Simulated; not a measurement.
Results of a calculation; reference values are marked as such.
Ionisation ladder of indium, from In XLV to In XLIX. Each ion is in the ground configuration listed by NIST, and IE = E(next ion) - E(this ion), with E = 0 for the bare nucleus. Code: a radial shooting solver on a logarithmic mesh with Libxc functionals. Model: non-relativistic Kohn-Sham, LDA (Slater exchange, Perdew-Wang correlation), spin-unpolarised, spherical densities, point nucleus; relativity is left out, which matters for an element this heavy.

species,configuration,"IE, Delta-SCF (eV)",<r> HOMO (bohr),"IE, NIST (eV)",kind,error (eV)
In XLV,[He] 2s2 2p1,7159.6,0.107,7442,semi-emp.,-282.4
In XLVI,[He] 2s2,7458.2,0.126,7754,semi-emp.,-295.8
In XLVII,[He] 2s1,7623.5,0.126,7953.1,theory,-329.6
In XLVIII,[He],31856,0.0309,32837.6,theory,-981.1
In XLIX,1s1,32538,0.0307,33750.4,theory,-1212.1

Reference values: NIST Atomic Spectra Database (exp. = measured, semi-emp. = semi-empirical, theory = theoretical value adopted there). The ionisation energy per charge of the ion left behind rises most, in proportion, at In XLVIII ([He]), from 162.20 to 663.68 eV. Relativity is left out here, which matters for elements this heavy. Spin polarisation and multiplet splitting are left out, so open shells lie too high by an amount that depends on their filling.

Beside tabulated values, note that spin-unpolarised runs miss the spin-polarisation part of the exchange energy of open shells.

Timing: 5 timed runs behind this needed 0.01 to 0.03 s of wall time each (median 0.02 s), on one thread (processor not recorded).
